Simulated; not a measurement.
[Al(NMe2)H3]- (C₂H₉AlN⁻), 13 atoms. Hardware: 4 threads of Arm Neoverse V2 on a shared host.

Correlated methods freeze 8 core orbitals.

Question: How many basis functions does each of these runs have, and roughly what does it cost? B3LYP-D4/def2-TZVPD, charge -1 singlet, energy, from earlier orbitals; RPA@PBE/def2-TZVPD, charge -1 singlet, energy, from earlier orbitals; PBE0-D4/def2-TZVPD, charge -1 singlet, energy and forces, from earlier orbitals; CAM-B3LYP-D4/def2-TZVPD, charge -1 singlet, energy, from earlier orbitals; PBE0-D4/def2-TZVPD, charge -1 triplet at the geometry of the charge -1 singlet, energy; CCSD(T)/def2-TZVPD, charge -1 singlet, energy, from earlier orbitals; r2SCAN0-D4/def2-TZVPD, charge -1 singlet, energy, from earlier orbitals; r2SCAN-D4/def2-TZVPD, charge -1 singlet, energy, from earlier orbitals; PBE0-D4/def2-TZVPD, charge 0 doublet at the geometry of the charge -1 singlet, energy, from earlier orbitals; B3LYP-D4/6-31G, charge -1 singlet, energy; PBE-D4/def2-TZVPD, charge -1 triplet at the geometry of the charge -1 singlet, energy, from earlier orbitals; PBE-D4/def2-SVPD, charge -1 singlet, relaxation, 10 steps.

Answer: Other jobs shared the machine, so times can vary by a factor of up to 3. A dash marks memory too small to be measured apart from the calling script's.

```tsv
run	functions	fitting or Cholesky vectors	wall time	peak host memory (GiB)
B3LYP-D4/6-31G, charge -1 singlet, energy	58	812	0.65 s	–
CAM-B3LYP-D4/def2-TZVPD, charge -1 singlet, energy, from earlier orbitals	235	1259	3.3 s	0.67
B3LYP-D4/def2-TZVPD, charge -1 singlet, energy, from earlier orbitals	235	1266	3.3 s	–
r2SCAN-D4/def2-TZVPD, charge -1 singlet, energy, from earlier orbitals	235	1250	3.8 s	–
PBE0-D4/def2-TZVPD, charge -1 singlet, energy and forces, from earlier orbitals	235	1280	3.8 s	0.63
r2SCAN0-D4/def2-TZVPD, charge -1 singlet, energy, from earlier orbitals	235	1280	4.3 s	0.56
RPA@PBE/def2-TZVPD, charge -1 singlet, energy, from earlier orbitals	235	1668	5.5 s	0.69
PBE0-D4/def2-TZVPD, charge 0 doublet at the geometry of the charge -1 singlet, energy, from earlier orbitals	235	1280	6 s	0.73
PBE-D4/def2-TZVPD, charge -1 triplet at the geometry of the charge -1 singlet, energy, from earlier orbitals	235	1250	7 s	0.65
PBE0-D4/def2-TZVPD, charge -1 triplet at the geometry of the charge -1 singlet, energy	235	1280	8 s	0.74
PBE-D4/def2-SVPD, charge -1 singlet, relaxation, 10 steps	156	1318	11 s	–
CCSD(T)/def2-TZVPD, charge -1 singlet, energy, from earlier orbitals	235	1668	4.8 min	2.1
```
